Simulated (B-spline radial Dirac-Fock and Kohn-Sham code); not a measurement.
# How the binding energies of Bh⁸⁰⁺ add up

System: bohrium as Bh⁸⁰⁺ in the configuration 1s2 2s2 2p6 3s2 3p6 3d9 (predicted ground configuration); nuclear rms radius 5.9733 fm (A = 270).

The computed values come from an atomic code on a B-spline grid: Dirac-Fock ΔSCF + Breit + QED. The model has no electron correlation. Energies are counted from the vacuum level.

All terms are in eV, carry their sign (relaxation lowers the binding energy) and add up to the binding energy; ⟨r⟩ is the mean radius of the orbital in the initial state.

| subshell | −ε (Koopmans) | relaxation | Breit | self-energy | vacuum polarisation | binding energy | ⟨r⟩ (bohr) |
| --- | --- | --- | --- | --- | --- | --- | --- |
| 1s | 176482.3 | -65.53 | -820.83 | -656.40 | 210.49 | 175150.1 | 0.011 |
| 2s | 40120.2 | -21.73 | -113.05 | -122.03 | 38.97 | 39902.3 | 0.044 |
| 2p1/2 | 39131.8 | -27.78 | -187.67 | -23.00 | 8.31 | 38901.7 | 0.034 |
| 2p3/2 | 30673.3 | -19.48 | -85.63 | -11.88 | -0.86 | 30555.4 | 0.047 |
| 3s | 14761.7 | -3.43 | -27.17 | -30.08 | 9.86 | 14710.9 | 0.113 |
| 3p1/2 | 14323.6 | -4.43 | -43.88 | -6.86 | 2.43 | 14270.8 | 0.105 |
| 3p3/2 | 12173.8 | -2.76 | -19.48 | -4.01 | -0.22 | 12147.3 | 0.125 |
| 3d | 11316.3 | -3.79 | -15.23 | 0.40 | -0.24 | 11297.5 | 0.112 |

For the deepest level, K (1s), the Breit terms make up -0.469 % of the binding energy, QED -0.255 % and orbital relaxation -0.037 %.

Going to the tabulated ground configuration of the next ion removes an electron from M4,5 (3d), computed at 11297.5 eV. NIST lists 11130 ± 150 eV as the ionisation energy of this species (theoretical), -167.45 eV from the computed value. Where a p, d or f shell is open in either ion the computed value averages over both j values and all terms, while the table refers to the lowest levels; that difference holds spin-orbit splitting (largest in heavy or highly charged ions), term energies where several electrons share open shells, and correlation, and it can reach 10 % or more.
